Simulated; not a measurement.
Isolated molecules relaxed with PBE0-D4/def2-TZVP; ΔE leaves out vibrations. CCSD(T)/CBS is the MP2 limit (def2-TZVPP, def2-QZVPP) plus CCSD(T) − MP2 in def2-TZVPP, frozen cores. This one scheme is used for every species. DFT in def2-TZVPP. HSE06 is defined as in plane-wave codes. For Ga, Ge outer-core shells are correlated without core-valence functions, which leaves a few kJ/mol of doubt a bond. Scalar relativity is left out up to krypton. Each species was taken in one conformer, which may not be the lowest.

Consider the formal exchange of groups at a Ga–B bond: `O[BH][GaH][GeH3]` + ethylene → `C=[CH][GaH][GeH3]` + `BO`.

`O[BH][GaH][GeH3]`:

Cartesian coordinates in Å:
```
O -0.016 -2.665 -0.451
B -0.177 -1.793 0.572
Ga 0.804 0.061 0.496
Ge -0.191 2.053 -0.542
H -0.514 -3.482 -0.349
H -0.905 -2.102 1.486
H 2.221 0.318 1.143
H -1.597 1.822 -1.131
H 0.692 2.577 -1.694
H -0.318 3.212 0.470
```

`C=C`:

Z-matrix (Å, degrees):
```
C
C 1 1.323
H 1 1.085 2 121.7
H 1 1.085 2 121.7 3 -180.0
H 2 1.085 1 121.7 3 -0.0
H 2 1.085 1 121.7 3 -180.0
```

`C=[CH][GaH][GeH3]`:

Cartesian coordinates in Å:
```
C 1.894 0.033 -0.777
C 1.098 -1.030 -0.893
Ga -0.705 -1.032 -0.144
Ge -1.499 0.960 1.034
H 1.574 0.937 -0.264
H 2.902 0.057 -1.188
H 1.487 -1.899 -1.422
H -1.637 -2.291 -0.292
H -2.765 1.532 0.366
H -1.881 0.628 2.490
H -0.467 2.104 1.092
```

`BO`:

Z-matrix (Å, degrees):
```
B
O 1 1.348
H 1 1.196 2 116.8
H 1 1.202 2 120.7 3 -180.0
H 2 0.961 1 113.5 3 180.0
```

```tsv
level	ΔE (kJ/mol)
LDA (SPW92)	-12.4
HSE06	-13.0
```

Problem. What does CCSD(T)/CBS give? (An estimate is asked.)

Solution. The program gave: -23.2 kJ/mol. The listed levels differ from it by 10.8, 10.2 kJ/mol.

Largest T1 diagnostic among the species: 0.014.

From BLYP to BHLYP (50 % exact exchange), in def2-TZVPP and without D4, ΔE moves by −7.9 kJ/mol. The D4 term adds −4.8 kJ/mol with B3LYP and −2.6 kJ/mol with PBE0; it sums over pairs of atoms, weighted by their polarisabilities, and B3LYP, whose exchange is more repulsive, gets the larger term.

B3LYP here is the variant with VWN-RPA as its local correlation; programs differ in this.

CCSD(T)/CBS has its own doubt, a few kJ/mol and more with outer-core shells, so smaller differences from it don't rank the levels.

Wall times of runs on species here (5 to 11 atoms): PBE0-D4/def2-TZVPP single point (4 runs), 0.5 to 2.7 s each on 2 to 4 threads; MP2/def2-QZVPP single point (2 runs), 9.5 to 21 s each on 4 threads; CCSD(T)/def2-QZVPP single point (2 runs), 7 to 37 s each on 2 threads, plus one NVIDIA H100 GPU for one of the runs; PBE0-D4/def2-TZVP relaxation (4 runs), 2.9 to 74 s each on 2 to 4 threads; CCSD(T)/def2-TZVPP single point (4 runs), 2.5 to 82 s each on 2 to 4 threads; PBE0-D4/def2-TZVP vibrational analysis (4 runs), 12 s to 2.2 min each on 2 to 4 threads. They ran on various AMD EPYC and Intel Xeon processors (where recorded). Some hosts and some GPUs were shared with other jobs. The program was a development build.
